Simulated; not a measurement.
# Molecular dynamics of C5H15Al

Input:

```yaml
crystal:
  periodic: [false, false, false]
  atoms:
    - { symbol: Al, position_ang: [0.106254, -0.481677, -0.050775] }
    - { symbol: C, position_ang: [-0.140712, -0.379631, 2.104354] }
    - { symbol: H, position_ang: [-1.179006, -0.337848, 2.472858] }
    - { symbol: H, position_ang: [0.477601, -0.935864, 2.830404] }
    - { symbol: H, position_ang: [0.25175, 0.658034, 2.119764] }
    - { symbol: C, position_ang: [2.031343, -0.322713, -0.503252] }
    - { symbol: H, position_ang: [2.599418, -1.036993, 0.123764] }
    - { symbol: H, position_ang: [2.193643, -0.655507, -1.54655] }
    - { symbol: C, position_ang: [2.601869, 1.100123, -0.322983] }
    - { symbol: H, position_ang: [3.678751, 1.153263, -0.571474] }
    - { symbol: H, position_ang: [2.088098, 1.834749, -0.969493] }
    - { symbol: H, position_ang: [2.497802, 1.457916, 0.718049] }
    - { symbol: C, position_ang: [-1.490831, 0.316513, -0.915422] }
    - { symbol: H, position_ang: [-2.39295, -0.082194, -0.412157] }
    - { symbol: H, position_ang: [-1.498653, 1.404915, -0.704834] }
    - { symbol: C, position_ang: [-1.593647, 0.086747, -2.437556] }
    - { symbol: H, position_ang: [-2.488096, 0.571404, -2.87268] }
    - { symbol: H, position_ang: [-0.71655, 0.490219, -2.975215] }
    - { symbol: H, position_ang: [-1.656307, -0.988099, -2.684623] }
    - { symbol: H, position_ang: [-0.243697, -2.188311, 0.320004] }
    - { symbol: H, position_ang: [-0.232982, -1.581948, 1.19072] }
basis:
  gaussian: { orbitals: "6-31G*" }
hamiltonian:
  xc: pbe
md:
  timestep: 0.5
  n_steps: 200
  ensemble: nve
  temperature: 300.0
  initial_velocities: maxwell_boltzmann
  seed: 2160
```

Run as:

```bash
$ dft run input.yaml --threads 4 --pin off --max-ram 5120MiB --backend cpu --events-out ev --progress --plain --runs-dir out
```

It starts at the highest image of a converged band, a first-order saddle point between two minima.

Output, in part (one step line in 4, the closing report, with atoms numbered from 0):

```
md step     0: t =     0.00 fs  T =   300.0 K  F+E_penalty+E_count = -12012.86419819 eV  E_kin = 0.736782 eV  conserved = -12012.12741620 eV  (30 SCF iters)
md step     4: t =     2.00 fs  T =   207.2 K  F+E_penalty+E_count = -12012.63320123 eV  E_kin = 0.508937 eV  conserved = -12012.12426459 eV  (30 SCF iters)
md step     8: t =     4.00 fs  T =   138.1 K  F+E_penalty+E_count = -12012.46308691 eV  E_kin = 0.339257 eV  conserved = -12012.12382993 eV  (29 SCF iters)
md step    12: t =     6.00 fs  T =   147.1 K  F+E_penalty+E_count = -12012.48690161 eV  E_kin = 0.361282 eV  conserved = -12012.12561936 eV  (29 SCF iters)
md step    16: t =     8.00 fs  T =   133.2 K  F+E_penalty+E_count = -12012.44998984 eV  E_kin = 0.327179 eV  conserved = -12012.12281040 eV  (29 SCF iters)
md step    20: t =    10.00 fs  T =   272.8 K  F+E_penalty+E_count = -12012.79566222 eV  E_kin = 0.669899 eV  conserved = -12012.12576366 eV  (31 SCF iters)
md step    24: t =    12.00 fs  T =   361.5 K  F+E_penalty+E_count = -12013.01513348 eV  E_kin = 0.887898 eV  conserved = -12012.12723587 eV  (29 SCF iters)
md step    28: t =    14.00 fs  T =   287.7 K  F+E_penalty+E_count = -12012.83005747 eV  E_kin = 0.706586 eV  conserved = -12012.12347119 eV  (29 SCF iters)
md step    32: t =    16.00 fs  T =   360.3 K  F+E_penalty+E_count = -12013.01065869 eV  E_kin = 0.884908 eV  conserved = -12012.12575051 eV  (29 SCF iters)
md step    36: t =    18.00 fs  T =   424.1 K  F+E_penalty+E_count = -12013.16861692 eV  E_kin = 1.041652 eV  conserved = -12012.12696447 eV  (29 SCF iters)
md step    40: t =    20.00 fs  T =   390.8 K  F+E_penalty+E_count = -12013.08271277 eV  E_kin = 0.959824 eV  conserved = -12012.12288905 eV  (29 SCF iters)
md step    44: t =    22.00 fs  T =   518.1 K  F+E_penalty+E_count = -12013.39912596 eV  E_kin = 1.272404 eV  conserved = -12012.12672199 eV  (29 SCF iters)
md step    48: t =    24.00 fs  T =   558.1 K  F+E_penalty+E_count = -12013.49715693 eV  E_kin = 1.370581 eV  conserved = -12012.12657603 eV  (29 SCF iters)
md step    52: t =    26.00 fs  T =   483.0 K  F+E_penalty+E_count = -12013.31036011 eV  E_kin = 1.186207 eV  conserved = -12012.12415334 eV  (30 SCF iters)
md step    56: t =    28.00 fs  T =   509.8 K  F+E_penalty+E_count = -12013.37814421 eV  E_kin = 1.251949 eV  conserved = -12012.12619570 eV  (29 SCF iters)
md step    60: t =    30.00 fs  T =   510.2 K  F+E_penalty+E_count = -12013.37835555 eV  E_kin = 1.252943 eV  conserved = -12012.12541266 eV  (29 SCF iters)
md step    64: t =    32.00 fs  T =   521.5 K  F+E_penalty+E_count = -12013.40510247 eV  E_kin = 1.280886 eV  conserved = -12012.12421599 eV  (29 SCF iters)
md step    68: t =    34.00 fs  T =   624.4 K  F+E_penalty+E_count = -12013.66026006 eV  E_kin = 1.533391 eV  conserved = -12012.12686879 eV  (29 SCF iters)
md step    72: t =    36.00 fs  T =   605.1 K  F+E_penalty+E_count = -12013.61232653 eV  E_kin = 1.485984 eV  conserved = -12012.12634222 eV  (29 SCF iters)
md step    76: t =    38.00 fs  T =   545.9 K  F+E_penalty+E_count = -12013.46400573 eV  E_kin = 1.340633 eV  conserved = -12012.12337291 eV  (30 SCF iters)
md step    80: t =    40.00 fs  T =   603.3 K  F+E_penalty+E_count = -12013.60995283 eV  E_kin = 1.481706 eV  conserved = -12012.12824650 eV  (29 SCF iters)
md step    84: t =    42.00 fs  T =   522.6 K  F+E_penalty+E_count = -12013.40699567 eV  E_kin = 1.283371 eV  conserved = -12012.12362511 eV  (29 SCF iters)
md step    88: t =    44.00 fs  T =   549.7 K  F+E_penalty+E_count = -12013.47582588 eV  E_kin = 1.350070 eV  conserved = -12012.12575600 eV  (29 SCF iters)
md step    92: t =    46.00 fs  T =   583.7 K  F+E_penalty+E_count = -12013.56014189 eV  E_kin = 1.433593 eV  conserved = -12012.12654841 eV  (29 SCF iters)
md step    96: t =    48.00 fs  T =   519.0 K  F+E_penalty+E_count = -12013.39947174 eV  E_kin = 1.274718 eV  conserved = -12012.12475346 eV  (29 SCF iters)
md step   100: t =    50.00 fs  T =   538.5 K  F+E_penalty+E_count = -12013.44799156 eV  E_kin = 1.322437 eV  conserved = -12012.12555433 eV  (30 SCF iters)
md step   104: t =    52.00 fs  T =   557.4 K  F+E_penalty+E_count = -12013.49595107 eV  E_kin = 1.368929 eV  conserved = -12012.12702250 eV  (30 SCF iters)
md step   108: t =    54.00 fs  T =   483.2 K  F+E_penalty+E_count = -12013.31037414 eV  E_kin = 1.186702 eV  conserved = -12012.12367178 eV  (29 SCF iters)
md step   112: t =    56.00 fs  T =   532.0 K  F+E_penalty+E_count = -12013.43277396 eV  E_kin = 1.306496 eV  conserved = -12012.12627840 eV  (30 SCF iters)
md step   116: t =    58.00 fs  T =   521.2 K  F+E_penalty+E_count = -12013.40662989 eV  E_kin = 1.279939 eV  conserved = -12012.12669074 eV  (29 SCF iters)
md step   120: t =    60.00 fs  T =   444.4 K  F+E_penalty+E_count = -12013.21461296 eV  E_kin = 1.091380 eV  conserved = -12012.12323263 eV  (30 SCF iters)
md step   124: t =    62.00 fs  T =   501.5 K  F+E_penalty+E_count = -12013.35937004 eV  E_kin = 1.231538 eV  conserved = -12012.12783173 eV  (30 SCF iters)
md step   128: t =    64.00 fs  T =   444.0 K  F+E_penalty+E_count = -12013.21487824 eV  E_kin = 1.090480 eV  conserved = -12012.12439847 eV  (29 SCF iters)
md step   132: t =    66.00 fs  T =   454.4 K  F+E_penalty+E_count = -12013.24086545 eV  E_kin = 1.115913 eV  conserved = -12012.12495289 eV  (29 SCF iters)
md step   136: t =    68.00 fs  T =   524.0 K  F+E_penalty+E_count = -12013.41381179 eV  E_kin = 1.286914 eV  conserved = -12012.12689747 eV  (29 SCF iters)
md step   140: t =    70.00 fs  T =   475.6 K  F+E_penalty+E_count = -12013.29335825 eV  E_kin = 1.168148 eV  conserved = -12012.12520996 eV  (29 SCF iters)
md step   144: t =    72.00 fs  T =   467.6 K  F+E_penalty+E_count = -12013.27352689 eV  E_kin = 1.148286 eV  conserved = -12012.12524052 eV  (29 SCF iters)
md step   148: t =    74.00 fs  T =   487.6 K  F+E_penalty+E_count = -12013.32429994 eV  E_kin = 1.197481 eV  conserved = -12012.12681851 eV  (29 SCF iters)
md step   152: t =    76.00 fs  T =   434.3 K  F+E_penalty+E_count = -12013.19053435 eV  E_kin = 1.066657 eV  conserved = -12012.12387765 eV  (29 SCF iters)
md step   156: t =    78.00 fs  T =   496.6 K  F+E_penalty+E_count = -12013.34545530 eV  E_kin = 1.219499 eV  conserved = -12012.12595649 eV  (29 SCF iters)
md step   160: t =    80.00 fs  T =   532.1 K  F+E_penalty+E_count = -12013.43345817 eV  E_kin = 1.306720 eV  conserved = -12012.12673843 eV  (29 SCF iters)
md step   164: t =    82.00 fs  T =   489.7 K  F+E_penalty+E_count = -12013.32654939 eV  E_kin = 1.202715 eV  conserved = -12012.12383444 eV  (29 SCF iters)
md step   168: t =    84.00 fs  T =   552.9 K  F+E_penalty+E_count = -12013.48451622 eV  E_kin = 1.357837 eV  conserved = -12012.12667953 eV  (29 SCF iters)
md step   172: t =    86.00 fs  T =   569.2 K  F+E_penalty+E_count = -12013.52324638 eV  E_kin = 1.397805 eV  conserved = -12012.12544145 eV  (30 SCF iters)
md step   176: t =    88.00 fs  T =   581.6 K  F+E_penalty+E_count = -12013.55340302 eV  E_kin = 1.428262 eV  conserved = -12012.12514137 eV  (29 SCF iters)
md step   180: t =    90.00 fs  T =   622.1 K  F+E_penalty+E_count = -12013.65418887 eV  E_kin = 1.527857 eV  conserved = -12012.12633167 eV  (29 SCF iters)
md step   184: t =    92.00 fs  T =   598.2 K  F+E_penalty+E_count = -12013.59455210 eV  E_kin = 1.469213 eV  conserved = -12012.12533925 eV  (29 SCF iters)
md step   188: t =    94.00 fs  T =   598.3 K  F+E_penalty+E_count = -12013.59479863 eV  E_kin = 1.469283 eV  conserved = -12012.12551604 eV  (29 SCF iters)
md step   192: t =    96.00 fs  T =   613.6 K  F+E_penalty+E_count = -12013.63298215 eV  E_kin = 1.506852 eV  conserved = -12012.12612972 eV  (30 SCF iters)
md step   196: t =    98.00 fs  T =   593.2 K  F+E_penalty+E_count = -12013.58195245 eV  E_kin = 1.456829 eV  conserved = -12012.12512339 eV  (29 SCF iters)
md step   200: t =   100.00 fs  T =   604.5 K  F+E_penalty+E_count = -12013.61039988 eV  E_kin = 1.484611 eV  conserved = -12012.12578869 eV  (29 SCF iters)
Total energy: -12013.61044359 eV, -441.4920406843 hartree
Atom 0 at     0.362943    -0.891728    -0.878028 Å, force    -1.175388    -0.530256    -0.207014 eV/Å
Atom 1 at    -0.444162    -0.011803     3.651389 Å, force    -0.617792    -1.568786    -0.092722 eV/Å
Atom 2 at    -0.908622     0.700372     2.892512 Å, force     0.595802    -0.516739     1.058578 eV/Å
Atom 3 at    -0.082524     0.428719     4.622978 Å, force    -0.309768     0.070059    -0.949915 eV/Å
Atom 4 at     0.404390    -0.593398     3.167004 Å, force    -0.621833     0.721083     0.379893 eV/Å
Atom 5 at     2.209462    -0.342397    -0.681953 Å, force    -0.254342     1.667333    -1.315942 eV/Å
Atom 6 at     2.909260    -0.958818    -0.145394 Å, force     0.603050    -0.584288     0.189846 eV/Å
Atom 7 at     2.473133    -0.288760    -1.784320 Å, force     0.277659    -0.613348     0.530402 eV/Å
Atom 8 at     2.254527     1.134970    -0.241212 Å, force     0.257170    -0.344814     0.196171 eV/Å
Atom 9 at     3.196938     1.670795    -0.299675 Å, force     0.991148    -0.156771    -0.224392 eV/Å
Atom 10 at     1.590224     1.764962    -0.810510 Å, force    -0.814488     0.334942    -0.454711 eV/Å
Atom 11 at     1.970856     1.218880     0.789156 Å, force    -0.472539     0.196046     1.117089 eV/Å
Atom 12 at    -1.220045     0.395294    -0.948081 Å, force     0.792890    -0.102233    -0.940999 eV/Å
Atom 13 at    -2.021660     0.154352    -0.253151 Å, force    -0.248188     0.023331     0.554737 eV/Å
Atom 14 at    -0.971314     1.468745    -0.878017 Å, force     0.240215    -0.073326     0.657311 eV/Å
Atom 15 at    -1.805593     0.268967    -2.377396 Å, force    -0.304631     0.123564     0.246920 eV/Å
Atom 16 at    -2.562058     1.061242    -2.539719 Å, force    -0.019155    -0.052539    -0.121346 eV/Å
Atom 17 at    -1.048444     0.388374    -3.165964 Å, force     0.087857    -0.054250    -0.197778 eV/Å
Atom 18 at    -2.312507    -0.691459    -2.504820 Å, force    -0.058078    -0.322578    -0.269123 eV/Å
Atom 19 at     0.028733    -2.428575    -1.443221 Å, force     0.088603     0.491860     0.267336 eV/Å
Atom 20 at    -1.227390    -0.829298     3.928397 Å, force     0.961807     1.291710    -0.424343 eV/Å
Dipole moment:     0.040767     0.183271     0.116517 e Å
```

The run went to its last step. The conserved energy stayed within 0.23 meV per atom of its start (net change 0.077 meV per atom), so the integration is sound. The kinetic energy rose, since the run started high on the potential surface and went downhill. It ends in pieces (C4H11Al + CH4), so much of that is their flight and rotation, not heat. A run of 0.1 ps of so small a system gives no equilibrium averages. The orbitals stay closed-shell, which can raise the energy where a bond breaks towards radicals; this wasn't checked here.

Between its relaxed ends the band would form Al1–H20, C2–H21 and break Al1–C2, H20–H21. These pairs go: Al1–H20 1.78 → 1.67 Å, C2–H21 1.51 → 1.17 Å, Al1–C2 2.17 → 4.68 Å, H20–H21 1.06 → 5.74 Å. In the last frame they stand as after the step (other bonds may differ from the relaxed reactants and products). Also parted: Al1–H21 1.69 → 5.06 Å. It ends as C4H11Al + CH4. Pairs count as bonded within 1.25 times the sum of covalent radii (0.12 Å more for H–H).

Last frame:

```xyz
21
Properties=species:S:1:pos:R:3
Al 0.363 -0.892 -0.878
C -0.444 -0.012 3.651
H -0.909 0.700 2.893
H -0.083 0.429 4.623
H 0.404 -0.593 3.167
C 2.209 -0.342 -0.682
H 2.909 -0.959 -0.145
H 2.473 -0.289 -1.784
C 2.255 1.135 -0.241
H 3.197 1.671 -0.300
H 1.590 1.765 -0.810
H 1.971 1.219 0.789
C -1.220 0.395 -0.948
H -2.022 0.154 -0.253
H -0.971 1.469 -0.878
C -1.806 0.269 -2.377
H -2.562 1.061 -2.540
H -1.048 0.388 -3.166
H -2.312 -0.692 -2.505
H 0.029 -2.429 -1.443
H -1.227 -0.829 3.928
```

Run time: 6.5 min on 4 threads of Arm Neoverse V2, on a shared host, peak memory 0.2 GiB.
